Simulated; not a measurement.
PBE against B3LYP (VWN5) for CH6F2Si2 (SMILES FC[SiH2][SiH2]F), multiplicity 1. Each level is taken at its own relaxed geometries (where no basis is named, def2-TZVP; DFT functionals carry a dispersion term only where D3 is named).

The structure compared is the lowest at B3LYP (VWN5) among those that both levels reach and that pass the checks made (modes over 15 cm⁻¹, clear bonding, no singlet with degenerate open orbitals and, where defined, T1 under 0.022 for singlets or 0.03 for open shells and <S²> within 0.1 of the pure value). Its geometry at B3LYP (VWN5):

```xyz
11

F     -1.4173     0.5284     1.7246
C     -0.3800     1.2739     1.1355
Si     0.8491     0.0971     0.2748
Si    -0.2319    -1.2818    -1.2993
F     -0.9792    -0.3454    -2.3832
H      0.1033     1.8538     1.9266
H     -0.8316     1.9745     0.4281
H      1.5129    -0.7563     1.2927
H      1.8804     0.9352    -0.3912
H     -1.2517    -2.1566    -0.6775
H      0.7460    -2.1229    -2.0311
```
Charge 0, spin multiplicity 1.

```csv
quantity,PBE,B3LYP (VWN5),PBE − B3LYP (VWN5)
"FC[SiH2][SiH2]F (C1) above FC[SiH2][SiH2]F (C1) [another conformation, C–Si–Si–F torsions 74° against 58°] (kcal/mol)",0.5,0.6,0.0
"FC[SiH2][SiH2]F (C1) above FC[SiH2][SiH2]F (C1) [another conformation, F–C–Si–Si torsions 179° against 56°] (kcal/mol)",0.1,0.3,-0.2
mean C–H bond (Å),1.102,1.093,+0.009
mean C–Si bond (Å),1.914,1.907,+0.007
mean F–C bond (Å),1.410,1.407,+0.004
mean F–Si bond (Å),1.628,1.616,+0.012
mean Si–H bond (Å),1.497,1.484,+0.014
mean Si–Si bond (Å),2.355,2.355,0.000
highest mode (cm⁻¹),3011,3078,-67
harmonic zero-point energy (kcal/mol),40.53,41.92,-1.39
```

Energy differences are electronic, without zero-point terms. The ab initio and DFT runs are restricted. Only some starts were tried; other isomers or loose complexes may lie lower. Modes are matched by rank, not by symmetry. 

B3LYP (VWN5) is itself an approximate functional, so these are differences between two approximations. Differences are taken before rounding.
Bonds are judged by distance (1.2 times the sum of covalent radii, 1.32 for bridging hydrogen, 1.5 where pieces are held stiffly; atoms across a flat four-ring of two O, N, S or halogen bridges, and doubly bridged s-block atoms, are not joined).
